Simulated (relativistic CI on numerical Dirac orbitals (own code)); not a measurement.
Radial Dirac CI calculation of B⁺.

Command:

```sh
python run_levels.py task.json out
```

Input:

```
atom B  Z=5  charge=1  electrons=4
nucleus A=11  rms_radius_fm=2.4060
hamiltonian dirac-coulomb  breit=off  qed=on  c_scale=1
orbitals kli  potential=per-configuration
slater_scale 1.2
correlation none
mixing on
grid step=0.0125 r_max=34.5
scf mixing=0.4 start=green max_iterations=150 tolerance=2e-08 node_fill=0.05
configurations
  [He] 2s2
  [He] 2s 2p
  [He] 2p2
end
```

Output:

```
SCF 1: [He] 2s2
 iter      energy (Ha)   residual   last orbital (Ha)
    1       -24.141598   4.13e-01     -1.05833
    2       -24.216162   2.19e-01     -0.95907
    3       -24.244282   4.95e-03     -0.86809
    4       -24.244351   2.17e-03     -0.87137
    5       -24.244357   8.99e-05     -0.87074
    6       -24.244356   4.16e-06     -0.87060
    7       -24.244356   1.77e-06     -0.87060
    8       -24.244356   1.75e-08     -0.87060
SCF 2: [He] 2s 2p
 iter      energy (Ha)   residual   last orbital (Ha)
    1       -23.943894   4.26e-01     -0.85825
    2       -24.040338   2.21e-01     -0.76670
    3       -24.073014   5.20e-03     -0.69661
    4       -24.073067   2.31e-03     -0.69795
    5       -24.073084   9.31e-05     -0.69884
    6       -24.073085   2.08e-06     -0.69883
    7       -24.073085   9.37e-07     -0.69883
    8       -24.073085   2.35e-08     -0.69883
    9       -24.073085   2.54e-09     -0.69883
SCF 3: [He] 2p2
 iter      energy (Ha)   residual   last orbital (Ha)
    1       -23.640252   4.68e-01     -0.85825
    2       -23.774300   2.31e-01     -0.74239
    3       -23.813182   6.28e-03     -0.66348
    4       -23.813220   2.93e-03     -0.67366
    5       -23.813229   1.39e-04     -0.67199
    6       -23.813233   2.40e-05     -0.67178
    7       -23.813233   1.12e-06     -0.67180
    8       -23.813233   4.41e-08     -0.67180
    9       -23.813233   8.93e-09     -0.67180
orbital energies (Ha): 1s -7.4466  2s -0.8706
configuration averages (Ha): Dirac-Coulomb, Breit, QED
  2s2                            -24.244356    0.000000    0.000848
  2s 2p                          -24.073085    0.000000    0.000825
  2p2                            -23.813233    0.000000    0.000801
levels: no., configuration, term, J, E (cm-1), weight
   1 2s2                    1S   0                0.0  0.90
   2 2s 2p                  3P*  0            39801.7  1.00
   3 2s 2p                  3P*  1            39812.1  1.00
   4 2s 2p                  3P*  2            39832.7  1.00
   5 2s 2p                  1P*  1            95144.8  1.00
   6 2p2                    3P   0           103377.4  1.00
   7 2p2                    3P   1           103387.3  1.00
   8 2p2                    3P   2           103407.1  1.00
   9 2p2                    1D   2           117954.4  1.00
  10 2p2                    1S   0           155860.2  0.90
lowest total energy -24.316732 Ha
end: converged
```

Against the reference input this run has: Slater scale 1.2, Breit term off. The reference run ends at -24.296382 Ha with Breit and QED terms.

With so few configurations and no correlation, terms lie too far apart (by 10 to 50 % or more near neutrality), their order can be wrong, and levels of other configurations are missing.

Run time about 0.053 s of CPU on one thread of Neoverse-V2 (shared host).
